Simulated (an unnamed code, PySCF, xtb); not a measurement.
Gas-phase reaction R1 + R2 → P1, each structure at its B3LYP-D3(BJ)/def2-SVP stationary point, reached from a drawn start (curvature not checked).
R1: H9NSi3 (SMILES [SiH3]N([SiH3])[SiH3]), charge 0, multiplicity 1.
P1, H12N2Si3 (SMILES N.[SiH3]N([SiH3])[SiH3]) (charge 0, multiplicity 1, Z-matrix in Å and degrees):
```
Si
H 1 1.4877
H 1 1.4877 2 112.00
H 1 1.4879 2 113.73 3 130.62
N 1 1.7904 2 106.89 3 -116.80
Si 5 1.7480 1 119.46 2 -120.35
Si 5 1.7481 6 120.50 4 -179.89
H 7 1.4936 5 107.71 6 179.92
H 6 1.4940 5 108.10 7 0.02
H 6 1.4946 9 108.46 5 121.89
H 6 1.4946 9 108.45 10 116.24
H 7 1.4946 8 108.46 5 121.86
H 7 1.4946 8 108.44 12 116.25
N 1 2.7101 2 74.43 3 65.64
H 14 1.0215 1 112.47 2 -179.23
H 14 1.0215 15 106.66 3 -95.04
H 14 1.0215 15 106.68 16 -113.70
```
R2: NH3 (SMILES N), charge 0, multiplicity 1.

P less R. No zero-point or thermal terms. One arrangement of each flexible species, with no search for the lowest. No counterpoise correction.

Frozen-core correlation throughout.

Run with the unnamed code (Gaussian orbitals); PySCF for M06-2X and the D3/D4 terms; xtb for the GFN methods. Each number belongs to the level named beside it.

```csv
level,reaction energy (kcal/mol)
GFN2-xTB,-0.54
PBE/def2-TZVPPD,-4.05
BLYP-D3(BJ)/def2-TZVPPD,-4.26
BLYP-D4/def2-TZVPPD,-4.10
r2SCAN-D4/def2-TZVPPD,-5.31
B3LYP/def2-TZVPPD,-2.34
PBE0-D4/def2-TZVPPD,?
M06-2X/def2-TZVPPD,?
CCSD/aug-cc-pV(D+d)Z,?
```

**Question.** Fill in the missing entries.

**Answer.** 
- PBE0-D4/def2-TZVPPD, reaction energy (kcal/mol): -5.35
- M06-2X/def2-TZVPPD, reaction energy (kcal/mol): -5.18
- CCSD/aug-cc-pV(D+d)Z, reaction energy (kcal/mol): -4.76

The unnamed code is a first-principles code.
